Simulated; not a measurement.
Results of a calculation; reference values are marked as such.
Problem. The mean radii <r> (bohr) of the occupied orbitals of an atom or ion are listed with their occupations. Level of theory: scalar-relativistic Kohn-Sham, PBEsol, spin-polarised, spherical densities, finite nucleus; Fermi nuclear charge, rms radius of each element as measured or else 0.836 A^(1/3) + 0.57 fm (a radial shooting solver on a logarithmic mesh with Libxc functionals).

orbital  occ.      <r>
1s down     1  0.01260
1s up       1  0.01260
2s up       1  0.05286
2s down     1  0.05286
2p up       3  0.05000
2p down     3  0.05000
3s up       1   0.1365
3s down     1   0.1365
3p up       3   0.1420
3p down     3   0.1420
3d up       5   0.1295
3d down     5   0.1295
4s up       1   0.2939
4s down     1   0.2940
4p up       3   0.3189
4p down     3   0.3189
4d up       5   0.3299
4d down     5   0.3298
4f up       7   0.3214
4f down     7   0.3213
5s up       1   0.6010
5s down     1   0.5996
5p up       3   0.6784
5p down     3   0.6765
5d up       5   0.7829
5d down     5   0.7812
6s up       1    1.272
6s down     1    1.284
6p up       3    1.523
6p down     3    1.544
5f up       6    1.067

Name the element and its charge. Open shells, if any, are filled with parallel spins first.

Solution. Z = 97, berkelium, charge +5: Bk5+ in [Rn] 5f6. The 1s radius gives Z: for a bare nucleus <r> = (2 gamma + 1)/(2Z) with gamma = sqrt(1 - (Z/c)^2), 0.01244 bohr for Z = 97, and screening makes it slightly larger (0.01260 here). The occupations add up to 92, and the charge is Z minus that.

Time and hardware: the run behind this needed 0.37 s of wall time on one thread (processor not recorded).
